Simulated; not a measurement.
Spin states of Ni(CO), started linear. Each multiplicity (1, 3) was relaxed separately from this start (or a copy with other small noise):

```xyz
3

Ni    -0.0045     0.0135    -1.7447
C     -0.0042     0.0295     0.2767
O      0.0087    -0.0430     1.4680
```

Charge 0. Energies are electronic, without zero-point terms. Only these multiplicities were tried. The multiplicity alone is fixed; the spatial state is the one that the search reached.

What spin state does r2SCANh/def2-TZVP (unrestricted) prefer here?

Singlet < triplet. The singlet lies lowest; the triplet follows 19.0 kcal/mol above it.

```csv
state,ΔE (kcal/mol),<S²>,point group,bonding,Hessian
singlet,0.0,0.00,C∞v,same bonds,minimum
triplet,19.0,2.03,Cs,same bonds,minimum
```

- singlet: distances Ni1–C2 1.655 Å.
- triplet: distances Ni1–C2 1.852 Å.
